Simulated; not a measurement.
The gradient vanishes at this geometry of [GeI2]+ (point group C2v).

```xyz
3

Ge    -0.0098    -0.0082     0.7859
I      1.1097    -1.8344    -0.3987
I     -1.1000     1.8427    -0.3873
```
Charge +1, spin multiplicity 2.

**Question.** A frequency calculation with r2SCAN/def2-TZVP with def2 ECPs, unrestricted as run follows. What does it show?

**Answer.** Minimum. Vibrational wavenumbers (cm⁻¹): 68, 213, 291. No other multiplicity that converged ends lower. At this point <S²> = 0.76. Spin–orbit coupling is left out, which matters for heavy atoms.
